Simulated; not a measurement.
Cost and result up the ladder for ZrCp2(ox) (C12H10O4Zr) (27 atoms). The state is a singlet with charge 0. Geometry: PBE-D4/def2-SVP.

Cartesian coordinates in Å:
```
Zr -0.014 -0.048 0.005
C -0.731 2.223 -0.875
C -1.883 1.634 -0.277
C -2.255 0.498 -1.062
C -1.328 0.377 -2.130
C -0.372 1.434 -2.009
H -0.210 3.122 -0.523
H -2.404 1.993 0.622
H -3.090 -0.182 -0.850
H -1.318 -0.415 -2.889
H 0.471 1.621 -2.688
C 2.124 1.255 0.387
C 2.500 -0.118 0.330
C 1.932 -0.780 1.458
C 1.209 0.183 2.218
C 1.318 1.442 1.555
H 2.410 2.033 -0.332
H 3.100 -0.594 -0.457
H 2.011 -1.851 1.683
H 0.637 -0.019 3.132
H 0.880 2.389 1.894
O -1.208 -1.305 1.091
C -1.301 -2.608 0.771
O -1.960 -3.439 1.346
C -0.410 -2.944 -0.495
O -0.356 -4.047 -0.982
O 0.246 -1.852 -0.923
```

The program on 2 threads of AMD EPYC 7R13 on a shared host and a share (18 GiB) of an NVIDIA H100 80GB HBM3. Times are rough, and most runs start from the orbitals of an earlier one. ωB97M-V/def2-TZVP serves as the yardstick here, not as an exact answer. Differences are given only for rows in sets of like size (and for xTB, whose basis is part of the method), since another set adds its own error. Binding counts from free atoms at the same level (Zr triplet, C triplet, H doublet, O triplet; other spins of the atoms weren't run), without zero-point energy or a counterpoise term.

In the def2 sets Zr takes a core potential; there is no spin–orbit coupling. B3LYP takes the VWN-RPA correlation. Correlated methods freeze 16 core orbitals; core or outer-core shells of Zr are correlated, in sets that lack core-valence functions. The rows differ in basis, and correlated rows in double-zeta sets carry the largest basis error. Single mean-field runs in def2-TZVP are fitted with def2-universal-jkfit.

Correlated methods converge slowly with the basis, most of all in double-zeta sets.

| level | functions | wall time |
| --- | --- | --- |
| PBE0-D4/def2-SVP | 305 | 2.6 s |
| B3LYP-D4/def2-TZVP | 596 | 3.1 s |
| PBE0-D4/def2-TZVP | 596 | 3.9 s |
| ωB97M-V/def2-TZVP | 596 | 5.5 s |
| MP2/def2-TZVP | 596 | 6.5 s |
| CCSD(T)/def2-SVP | 305 | 38 s |

(1) Estimate what each level gives for the binding energy per atom (eV).

Answers

(1) 
| level | binding energy per atom (eV) | difference from ωB97M-V/def2-TZVP (eV) | remarks |
| --- | --- | --- | --- |
| PBE0-D4/def2-SVP | 5.38 | – | – |
| B3LYP-D4/def2-TZVP | 5.19 | -0.04 | – |
| PBE0-D4/def2-TZVP | 5.30 | 0.06 | – |
| ωB97M-V/def2-TZVP | 5.23 | 0.00 | – |
| MP2/def2-TZVP | 5.28 | 0.05 | test for broken spin undecided |
| CCSD(T)/def2-SVP | 5.04 | – | test for broken spin undecided |
